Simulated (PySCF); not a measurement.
# 15N chemical shifts

[PySCF 2.14.0 with density-fitted response routines: σ from GIAO-PBE0/pcSseg-1; GFN2-xTB geometry; isolated molecule; single conformer; non-relativistic Hamiltonian; fast rotation and ring inversion assumed for equivalent nuclei]

Shieldings were converted by a linear fit to measured shifts: 15N: δ = -148.07 − 0.921σ (rms 6.3 ppm, 71 shifts vs CH3NO2, solution or neat liquid). A few per cent of atoms miss by over 2 rms, more outside the fitted compound classes.

**Question.** Give the 15N shifts of `C=CCn1nccc1C#N`, `CCN(C)N1CCCC1`, `C[C@H]1CCCN(C)N1C`, `CC(C)N1NCC[C@H]1C`.

**Answer.** 
| compound | environment | δ (ppm) |
| --- | --- | --- |
| [CH2:1]=[CH:2][CH2:3][n:4]1[n:5][cH:6][cH:7][c:8]1[C:9]#[N:10] | N5: pyridine-type nitrogen of an azole | -58.9 |
| [CH2:1]=[CH:2][CH2:3][n:4]1[n:5][cH:6][cH:7][c:8]1[C:9]#[N:10] | N10: nitrile nitrogen | -83.9 |
| [CH2:1]=[CH:2][CH2:3][n:4]1[n:5][cH:6][cH:7][c:8]1[C:9]#[N:10] | N4: pyrrole-type ring nitrogen | -165.1 |
| [CH3:1][CH2:2][N:3]([CH3:4])[N:5]1[CH2:6][CH2:7][CH2:8][CH2:9]1 | N3: nitrogen bonded to O or N | -306.9 |
| [CH3:1][CH2:2][N:3]([CH3:4])[N:5]1[CH2:6][CH2:7][CH2:8][CH2:9]1 | N5: nitrogen bonded to O or N | -308.1 |
| [CH3:1][C@H:2]1[CH2:3][CH2:4][CH2:5][N:6]([CH3:7])[N:8]1[CH3:9] | N8: nitrogen bonded to O or N | -304.1 |
| [CH3:1][C@H:2]1[CH2:3][CH2:4][CH2:5][N:6]([CH3:7])[N:8]1[CH3:9] | N6: nitrogen bonded to O or N | -307.5 |
| [CH3:1][CH:2]([CH3:3])[N:4]1[NH:5][CH2:6][CH2:7][C@H:8]1[CH3:9] | N4: nitrogen bonded to O or N | -264.7 |
| [CH3:1][CH:2]([CH3:3])[N:4]1[NH:5][CH2:6][CH2:7][C@H:8]1[CH3:9] | N5: nitrogen bonded to O or N | -288.2 |

**Question.** Order these by 15N shift, lowest first.
A. N#C[C@@H]1CCC[C@@]2(F)O[C@@H]12
B. C=C(SC)[Si@H](C)[SiH2]N
C. C=C(C)[Si@@H](C#N)C[C@@H](F)[SiH3]

**Answer.** B (-396.2 ppm, nitrogen bonded to Si, 2 H), A (-115.3 ppm, nitrile nitrogen), C (-59.2 ppm, nitrile nitrogen).

Run times: 7 timed runs behind this (PBE0/pcSseg-1 NMR shielding; inputs of 17 to 25 atoms) took 34 s to 3.5 min of wall time each (median 64 s), on one thread of AMD EPYC or Intel Xeon at 2.5 GHz (where recorded). Some hosts were shared with other jobs, which can slow a run.
